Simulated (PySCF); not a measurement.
## [Bi(CCH)3]2+ at several levels of theory

Computed with PySCF 2.14.0 (density fitting, no spin-orbit coupling) at the geometry relaxed with BP86:

```xyz
10
[Bi(CCH)3]2+ (singlet)
Bi    0.0000    0.0000   -0.7903
C     2.0684    0.0000   -0.7872
C     3.3037    0.0001   -0.7889
H     4.4013    0.0001   -0.7893
C    -1.0342    1.7913   -0.7872
C    -1.6519    2.8610   -0.7889
H    -2.2007    3.8116   -0.7893
C    -1.0342   -1.7913   -0.7872
C    -1.6518   -2.8611   -0.7889
H    -2.2006   -3.8117   -0.7893
```

| level | basis | state | HOMO (eV) | gap (eV) | charge on Bi1 (e) | dipole about the centre of mass (D) | largest force component (eV/Å) |
| --- | --- | --- | --- | --- | --- | --- | --- |
| BP86 | Bi def2-SVP with ECP60, C def2-SVP, H def2-SVP | singlet | -17.03 | 2.10 | 1.26 | 0.01 | 0.01 |
| BP86 | Bi def2-TZVP with ECP60, C def2-TZVP, H def2-TZVP | singlet | -17.00 | 2.12 | 1.59 | 0.01 | 0.74 |
| BP86 | Bi x2c-SVPall, C x2c-SVPall, H x2c-SVPall | singlet | -17.04 | 2.10 | 1.52 | 0.01 | 0.24 |

Charges are Mulliken's, which hang on the basis. The relaxation used the grid (50, 194), these runs (75, 302) or, all-electron (x2c bases, spin-free X2C Hamiltonian), (99, 590).

**Question.** Order these levels, in the first row's basis, by the HOMO–LUMO gap they give here, smallest first.
A. wB97X
B. TPSSh
C. r2SCAN
D. PBE

**Answer.** D (2.12 eV), C (2.39 eV), B (2.91 eV), A (7.87 eV).

**Question.** And their other results?

**Answer.** 
| level | state | HOMO (eV) | gap (eV) | charge on Bi1 (e) | dipole about the centre of mass (D) | largest force component (eV/Å) |
| --- | --- | --- | --- | --- | --- | --- |
| TPSSh | singlet | -17.44 | 2.91 | 1.42 | 0.01 | 0.64 |
| PBE | singlet | -16.94 | 2.12 | 1.27 | 0.01 | 0.07 |
| r2SCAN | singlet | -17.21 | 2.39 | 1.41 | 0.01 | 0.63 |
| wB97X | singlet | -20.44 | 7.87 | 1.45 | 0.01 | 1.62 |

In the first row's basis the gap widens with exact exchange: 2.1 to 2.4 eV for BP86, PBE, r2SCAN (none); 2.9 eV for TPSSh (a fixed share); 7.9 eV for wB97X (rising or full at long range).

Timing: 7 timed runs behind this (inputs of 10 atoms) took 7.4 to 48 s of wall time each (median 13 s), on 2 threads of Arm Neoverse V1. The hosts were shared with other jobs, which can slow a run.
